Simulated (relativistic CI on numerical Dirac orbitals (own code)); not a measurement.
Radial parameters of Cn¹⁰¹⁺

These numbers are calculated, not measured: Dirac-Coulomb-Breit CI, KLI orbitals optimised for each configuration, a model potential for QED, unscaled Slater integrals (own radial code, finite nucleus).

Slater integrals F^k, G^k are unscaled and averaged over j, outside the closed core [Ne]; ζ comes from projecting the Hamiltonian with its Breit term on Σ l·s of the shell.

- 3p: ζ(3p) = 1.6571e+07 cm⁻¹; <r>(3p) = 0.1048, <r^2>(3p) = 0.01295 (bohr units).
- 3d: ζ(3d) = 1.8073e+06 cm⁻¹; <r>(3d) = 0.09668, <r^2>(3d) = 0.01079 (bohr units).
- 4p: ζ(4p) = 6.7416e+06 cm⁻¹; <r>(4p) = 0.1998, <r^2>(4p) = 0.04586 (bohr units).

Averages of the first 10 configurations, taken without configuration mixing, which lowers the lowest level and can move excited configurations by several eV; other configurations of the list can lie among them:

```
Configuration  Parity  States  Average energy above the lowest level (eV)
           3s    even       2                                         0.3
           3p     odd       6                                      2357.0
           3d    even      10                                      4032.0
           4s    even       2                                      9538.0
           4p     odd       6                                     10494.6
           4d    even      10                                     11175.6
           4f     odd      14                                     11386.3
           5s    even       2                                     13684.9
           5p     odd       6                                     14160.4
           5d    even      10                                     14500.8
```

Timing: the run behind this took 1.1 s of wall time on one thread (processor not recorded).
